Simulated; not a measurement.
Results of a calculation; reference values are marked as such.
Species: Cr III. Configuration: [Ar] 3d4.

Level of theory: non-relativistic Kohn-Sham, SOGGA, spin-polarised, spherical densities, point nucleus; open shells are filled with parallel spins first (a radial shooting solver on a logarithmic mesh with Libxc functionals).

Energy parts (eV):
total: -28357.306
kinetic: 28334.411
electron-nucleus: -66972.920
Hartree: 11551.565
exchange-correlation: -1270.362

Orbitals (lengths in bohr, moments of r in powers of bohr):
\begin{tabular}{lrrr}
orbital & occ. & eigenvalue (eV) & <r> \\ \hline
1s down & 1 & -5847.914 & 0.06424 \\
1s up & 1 & -5847.896 & 0.06424 \\
2s up & 1 & -678.4385 & 0.2965 \\
2s down & 1 & -676.7815 & 0.2960 \\
2p up & 3 & -579.7521 & 0.2614 \\
2p down & 3 & -578.5037 & 0.2608 \\
3s up & 1 & -94.7804 & 0.9062 \\
3s down & 1 & -90.6377 & 0.9080 \\
3p up & 3 & -67.3351 & 0.9588 \\
3p down & 3 & -63.2316 & 0.9627 \\
3d up & 4 & -24.1930 & 1.203 \\
3d down & 0 & -20.3129 & 1.249 \\
\end{tabular}

The highest occupied level is 3d up at -24.193 eV. Virial ratio -V/T = 2.00081. Summed over all electrons, <r^2> = 16.56 bohr^2, which gives a Langevin (diamagnetic) susceptibility term of -13.1 x 10^-6 cm^3/mol.

The run behind this took 0.12 s on one thread of Arm Neoverse V2. The host was shared with other jobs.
